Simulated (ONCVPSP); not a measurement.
# Mn: ONCV pseudisation with PW91, scalar-relativistic reference atom.

ONCVPSP 4.0.1 was run on this input:

```
# ATOM AND REFERENCE CONFIGURATION
# atsym  z   nc   nv     iexc    psfile
  Mn 25.00    5    2  -109134      upf
#
#   n    l    f
    1    0    2.00
    2    0    2.00
    2    1    6.00
    3    0    2.00
    3    1    6.00
    3    2    5.00
    4    0    0.50
#
# PSEUDOPOTENTIAL AND OPTIMIZATION
# lmax
    2
#
#   l,   rc,      ep,       ncon, nbas, qcut
    0    2.10    0.00    4    8    3.90
    1    2.00    0.26    4    9    3.30
    2    1.20    0.00    5    9   12.20
#
# LOCAL POTENTIAL
# lloc, lpopt,  rc(5),   dvloc0
    4    5    1.05   -1.00
#
# VANDERBILT-KLEINMAN-BYLANDER PROJECTORs
# l, nproj, debl
    0    2    1.60
    1    1    1.70
    2    2    3.80
#
# MODEL CORE CHARGE
# icmod, fcfact, rcfact
    3    4.50    1.25
#
# LOG DERIVATIVE ANALYSIS
# epsh1, epsh2, depsh
   -2.00    5.00    0.02
#
# OUTPUT GRID
# rlmax, drl
    6.00    0.01
#
# TEST CONFIGURATIONS
# ncnf
    4
# nvcnf
#   n    l    f
    2
    3    2    5.00
    4    0    2.00
#
    2
    3    2    5.00
    4    0    1.00
#
    2
    3    2    5.00
    4    0    0.00
#
    2
    3    2    4.00
    4    0    2.00
#
```

Command:

```bash
oncvpsp.x < Mn.dat > Mn.out
```

The program printed (shortened: citation, most of the input echo, consistency checks and plot data are left out):

```
ONCVPSP  (Optimized Norm-Conservinng Vanderbilt PSeudopotential)
scalar-relativistic version 4.0.1

#   n    l    f        energy (Ha)
    1    0    2.00    -2.3681792E+02
    2    0    2.00    -2.7813085E+01
    2    1    6.00    -2.3639594E+01
    3    0    2.00    -3.6294252E+00
    3    1    6.00    -2.4819215E+00
    3    2    5.00    -7.1858758E-01
    4    0    0.50    -5.7330312E-01

Reference configufation results
  iterations    28
  all-electron total energy (Ha)   -1.15805177D+03

Begin loop to  construct optimized pseudo wave functions
and semi-local pseudopoentials for all angular momenta

   Wellstate for l =  0  n =  6
     eigenvalue =   1.0267
     asymptotic potential =   1.5267
     half-point radius =  4.7797

Calculating optimized projector #   1

 for l=   0

    Fraction of norm inside rc  0.278175
    Optimizing pswf for qcut=   3.90 a_B^-1,  ecut=   7.62 Ha
    Residual kinetic energy error=  3.03D-05 Ha
 ERROR pspot:  first pseudo wave function has node,          program will stop
 ERROR pspot: try changing psp parameters for this l
```

The run stopped because the optimised pseudo-wave of the first projector has a node, so the radial equation cannot be inverted for a potential.

The run took about 0.31 s on one core of a shared server CPU.
